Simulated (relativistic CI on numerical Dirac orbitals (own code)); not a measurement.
# Slater and spin-orbit integrals, Ra⁷⁶⁺

Method of calculation: Dirac-Coulomb-Breit CI, orbitals from a KLI potential per configuration, model QED, unscaled Slater integrals (own radial code, finite nucleus).

Slater integrals F^k, G^k are unscaled and averaged over j, outside the closed core [Ne]; ζ comes from projecting the Hamiltonian with its Breit term on Σ l·s of the shell.

- 3s3p: G^1(3s,3p) = 855990, ζ(3p) = 4.5969e+06 cm⁻¹; <r>(3s) = 0.1452, <r^2>(3s) = 0.02421, <r>(3p) = 0.1444, <r^2>(3p) = 0.02428 (bohr units).
- 3p²: F^2(3p,3p) = 666520, ζ(3p) = 4.5972e+06 cm⁻¹; <r>(3p) = 0.1445, <r^2>(3p) = 0.0243 (bohr units).
- 3s3d: G^2(3s,3d) = 551100, ζ(3d) = 597190 cm⁻¹; <r>(3s) = 0.1452, <r^2>(3s) = 0.02422, <r>(3d) = 0.129, <r^2>(3d) = 0.01916 (bohr units).

Averages of the first 10 configurations, taken without configuration mixing, which lowers the lowest level and can move excited configurations by several eV; other configurations of the list can lie among them:

```
Configuration  Parity  States  Average energy above the lowest level (eV)
          3s²    even       1                                         4.4
         3s3p     odd      12                                       774.5
          3p²    even      15                                      1574.4
         3s3d    even      20                                      1424.8
          3d²    even      45                                      2860.8
         3p3d     odd      60                                      2211.9
         3p4s     odd      12                                      5726.1
         3d4s    even      20                                      6361.0
         3s4s    even       4                                      4935.2
         3s4p     odd      12                                      5260.5
```

Timing: the calculation behind this took 0.44 s on one thread (processor not recorded).
